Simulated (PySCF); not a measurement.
Several orderings of computed values.

All species are isolated and taken at one optimised geometry, non-relativistic unless stated; the electronic structure was computed with PySCF and density fitting.

The conformers computed, where there is a choice (atom-mapped SMILES and torsion angles):
- `[CH3:1][C@:2]([SiH3:3])([C:4](=[S:5])[CH2:6][F:7])[CH:8]1[CH2:9][CH2:10]1`: C1–C2–C4–S5 20°, C2–C4–C6–F7 -40°, C1–C2–C8–C9 56°
- `[CH2:1]=[C:2]([CH3:3])[Si@H:4]([SH:5])[N:6]([SiH3:7])[SiH3:8]`: C1–C2–Si4–S5 -117°, C2–Si4–N6–Si7 143°, H–S5–Si4–C2 175°
- `[CH3:1][N:2]([CH3:3])[C:4](=[O:5])[N:6]([CH3:7])[CH3:8]`: C1–N2–C4–O5 7°, N2–C4–N6–C7 -173°
- `[CH3:1][C:2]#[C:3][C:4](=[O:5])[C:6](=[O:7])[SiH2:8][SiH2:9][PH2:10]`: C3–C4–C6–O7 53°, C4–C6–Si8–Si9 -73°, C6–Si8–Si9–P10 25°, H–P10–Si9–Si8 93°, H–P10–Si9–Si8 -174°
- `[CH3:1][P:2]([PH2:3])[C:4]([CH3:5])([CH3:6])[CH3:7]`: C1–P2–C4–C5 -161°, H–P3–P2–C1 -68°, H–P3–P2–C1 -159°
- `[CH3:1]/[C:2](=[CH:3]\[CH2:4][F:5])[CH2:6][C@@H:7]([F:8])[C:9]([F:10])([F:11])[F:12]`: C2–C3–C4–F5 -177°, C1–C2–C6–C7 -85°, C2–C6–C7–F8 67°, C6–C7–C9–F10 65°
- `[H]/[N:1]=[C:2](\[CH2:3][C:4]#[C:5][SiH3:6])[C:7]([Cl:8])([Cl:9])[Cl:10]`: N1–C2–C3–C4 1°, N1–C2–C7–Cl8 119°
- `[CH2:1]=[CH:2][CH2:3][Si@H:4]([SH:5])[N:6]([SiH3:7])[SiH3:8]`: C1–C2–C3–Si4 -101°, C2–C3–Si4–S5 43°, C3–Si4–N6–Si7 171°, H–S5–Si4–C3 -7°
- `[CH:1]#[C:2][Si@@H:3]([OH:4])[O:5][SiH3:6]`: C2–Si3–O5–Si6 60°, H–O4–Si3–C2 70°
- `[O:1]=[C:2][C@@H:3]([C:4]([F:5])=[C:6]([F:7])[F:8])[CH:9]([F:10])[F:11]`: O1–C2–C3–C4 31°, C2–C3–C4–F5 78°, C2–C3–C9–F10 54°

Task: Rank by dipole moment, lowest first (PBE0/pcSseg-1 at GFN2-xTB geometries).
A. `CP(P)C(C)(C)C`
B. `CC#CC(=O)C(=O)[SiH2][SiH2]P`
C. `CN(C)C(=O)N(C)C`
D. `C=C(C)[Si@H](S)N([SiH3])[SiH3]`
E. `C[C@]([SiH3])(C(=S)CF)C1CC1`
F. `C[C@H]1[SiH2]C=C1C#CC(F)F`

Result: A (0.84 D), D (1.44 D), E (2.04 D), F (2.65 D), C (3.44 D), B (3.66 D).

Task: Rank by HOMO–LUMO gap, lowest first (PBE0/pcSseg-1 at GFN2-xTB geometries).
A. `C/C(=C\CF)C[C@@H](F)C(F)(F)F`
B. `N(C(=O)N(C)C)(C)C`
C. `CP(P)C(C)(C)C`
D. `CC#CC(=O)C(=O)[SiH2][SiH2]P`

Result: D (3.98 eV), C (6.56 eV), A (7.30 eV), B (7.90 eV).

Task: Rank by HOMO energy, lowest first (PBE0/pcSseg-1 at GFN2-xTB geometries).
A. `C[C@H]1[SiH2]C=C1C#CC(F)F`
B. `S[Si@H](N([SiH3])[SiH3])C(=C)C`
C. `[H]/N=C(\CC#C[SiH3])C(Cl)(Cl)Cl`
D. `[Si@H](C#C)(O)O[SiH3]`
E. `C=CC[Si@H](S)N([SiH3])[SiH3]`
F. `C[C@]([SiH3])(C(=S)CF)C1CC1`

Result: D (-8.37 eV), C (-8.25 eV), A (-7.49 eV), B (-7.35 eV), E (-7.18 eV), F (-6.41 eV).

Task: By how much do the two ends of that ranking differ?

Result: By 1.96 eV, between `C[C@]([SiH3])(C(=S)CF)C1CC1` and `C#C[Si@@H](O)O[SiH3]`.

Task: Rank by smallest rotational constant, highest first (GFN2-xTB).
A. `O=[C][C@@H](C(F)=C(F)F)C(F)F` [radical]
B. `[H]/N=C(/C(Cl)(Cl)Cl)CC#C[SiH3]`
C. `C/C(=C\CF)C[C@@H](F)C(F)(F)F`
D. `C#C[Si@@H](O)O[SiH3]`
E. `CP(P)C(C)(C)C`

Result: E (1.150 GHz), D (1.080 GHz), A (0.631 GHz), C (0.348 GHz), B (0.288 GHz).

Time and hardware: 11 timed runs behind this (inputs of 12 to 23 atoms) took 23 s to 3.5 min of wall time each (median 71 s), on one thread of various Arm Neoverse and Intel Xeon processors (where recorded). Some hosts were shared with other jobs.
